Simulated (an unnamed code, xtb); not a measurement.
PBE against CCSD(T) for [AlH4]−, multiplicity 1. Each level is taken at its own relaxed geometries (xtb for GFN1-xTB, GFN2-xTB; the unnamed code for the rest; where no basis is named, def2-TZVPD; correlated levels with the program's default frozen cores; DFT functionals carry a dispersion term only where D3 is named; B3LYP without a tag has the VWN-RPA local term).

The structure compared is the lowest at CCSD(T) among those that both levels reach and that pass the checks made (modes over 15 cm⁻¹, clear bonding, no singlet with degenerate open orbitals and, where defined, T1 under 0.022 for singlets or 0.03 for open shells and <S²> within 0.1 of the pure value). Its geometry at PBE:

```xyz
5

Al     0.0000     0.0000     0.0000
H      1.3513     0.0000    -0.9555
H      0.0000     1.3513     0.9556
H     -1.3513     0.0000    -0.9555
H      0.0000    -1.3513     0.9556
```
Charge -1, spin multiplicity 1.

```tsv
quantity	GFN1-xTB	GFN2-xTB	B3LYP/6-31G*	HF	PBE	MP2	CCSD(T)
D4h saddle (square planar; mode on H atoms) above the Td minimum (kcal/mol)	38.8	25.7	54.8	54.1	50.2	53.2	(withheld)
mean Al–H bond (Å)	1.606	1.628	1.648	1.646	1.655	1.641	(withheld)
highest mode (cm⁻¹)	1552	1472	1733	1786	1680	1773	(withheld)
harmonic zero-point energy (kcal/mol)	14.27	13.39	15.12	15.59	14.53	15.38	(withheld)
```

### Question
Estimate the withheld CCSD(T) values from the levels shown.

### Answer

- D4h saddle (square planar; mode on H atoms) above the Td minimum (kcal/mol), CCSD(T): 52.9
- mean Al–H bond (Å), CCSD(T): 1.645
- highest mode (cm⁻¹), CCSD(T): 1743
- harmonic zero-point energy (kcal/mol), CCSD(T): 15.13

PBE − CCSD(T): D4h saddle (square planar; mode on H atoms) above the Td minimum (kcal/mol) -2.7; mean Al–H bond (Å) +0.010; highest mode (cm⁻¹) -64; harmonic zero-point energy (kcal/mol) -0.59.

Energy differences are electronic, without zero-point terms. The ab initio and DFT runs are restricted. Only some starts were tried; other isomers or loose complexes may lie lower. Modes are matched by rank, not by symmetry. 

CCSD(T) is a level with limits of its own, so these are differences from it and not errors. Differences are taken before rounding.
Bonds are judged by distance (1.2 times the sum of covalent radii, 1.32 for bridging hydrogen, 1.5 where pieces are held stiffly; atoms across a flat four-ring of two O, N, S or halogen bridges, and doubly bridged s-block atoms, are not joined).
